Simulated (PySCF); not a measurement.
C5H12FN.
Atom-mapped SMILES: `[CH3:1][CH2:2][NH:3][C@@H:4]([CH3:5])[CH2:6][F:7]` (hydrogens: H8, H9, H10 on C1; H11, H12 on C2; H13 on N3; H14 on C4; H15, H16, H17 on C5; H18, H19 on C6)

Structure used (GFN2-xTB), in Å, numbered top down from 1:
```xyz
19
C5H12FN angstrom
C      2.6899    0.4731    0.6348
C      1.4554    0.6139   -0.2450
N      0.2709    0.2432    0.5078
C     -0.9884    0.3665   -0.2023
C     -1.2460   -0.7241   -1.2490
C     -2.1048    0.3695    0.8467
F     -3.3002    0.7339    0.2777
H      2.8543   -0.5702    0.8969
H      3.5687    0.8413    0.1121
H      2.5575    1.0424    1.5507
H      1.3342    1.6588   -0.5462
H      1.5914    0.0133   -1.1602
H      0.3744   -0.7031    0.8636
H     -0.9933    1.3463   -0.6943
H     -1.1808   -1.7097   -0.7894
H     -0.5180   -0.6642   -2.0543
H     -2.2391   -0.6014   -1.6724
H     -2.2500   -0.6251    1.2803
H     -1.8858    1.0945    1.6351
```

Method used: TDDFT PBE0/def2-SVPD, vertical, gas phase, core orbitals frozen in the response in PySCF 2.14.0, density-fitted response routines.

Transition dipole moments from the ground state, in atomic units and in the frame of the coordinates above (overall signs are arbitrary), for the states with f of 0.002 or more among the lowest 8:

| state | E (eV) | μx | μy | μz |
| --- | --- | --- | --- | --- |
| S1 | 6.048 | -0.148 | -0.123 | -0.085 |
| S2 | 6.605 | 0.169 | -0.136 | -0.095 |
| S4 | 7.094 | 0.164 | -0.035 | -0.341 |
| S5 | 7.186 | -0.285 | -0.030 | 0.080 |
| S6 | 7.895 | -0.238 | -0.110 | -0.431 |
| S7 | 7.975 | -0.072 | -0.095 | -0.109 |
| S8 | 8.345 | 0.026 | -0.145 | -0.243 |

Question: Work out the oscillator strengths.

Answer: f = (2/3) ΔE |μ|² with ΔE in hartree (27.2114 eV).

```tsv
state	|μ|² (au)	|μ| (D)	f
S1	0.044	0.53	0.007
S2	0.056	0.60	0.009
S4	0.144	0.96	0.025
S5	0.089	0.76	0.016
S6	0.254	1.28	0.049
S7	0.026	0.41	0.005
S8	0.081	0.72	0.016
```

Question: What angle do the transition dipoles of S4 and S5 make?

Answer: |cos θ| = |μa·μb| / (|μa| |μb|) = 0.64, so θ ≈ 50° (taken between 0 and 90°, since the signs are arbitrary).

Question: How is the summed strength of these states shared among x, y and z?

Answer: (2/3) Σ ΔE μα² gives 0.039 for x, 0.014 for y and 0.074 for z, 0.127 in all.

Question: What peak molar absorption coefficient would the strongest computed level give as a lone Gaussian band 0.5 eV wide at half height?

Answer: ε(max) = 2.175×10⁸ f / FWHM, with the width in cm⁻¹. S6: 2.175×10⁸ × 0.0492 / 4033 ≈ 2700 L mol⁻¹ cm⁻¹.

One conformer stands for the species.

Without π bonds the low states may be Rydberg-like; a valence basis with one diffuse set may place them up to an eV too high.

Run time: the TDDFT PBE0/def2-SVPD run behind this (19 atoms in its input) took 54 s on one thread (processor not recorded).
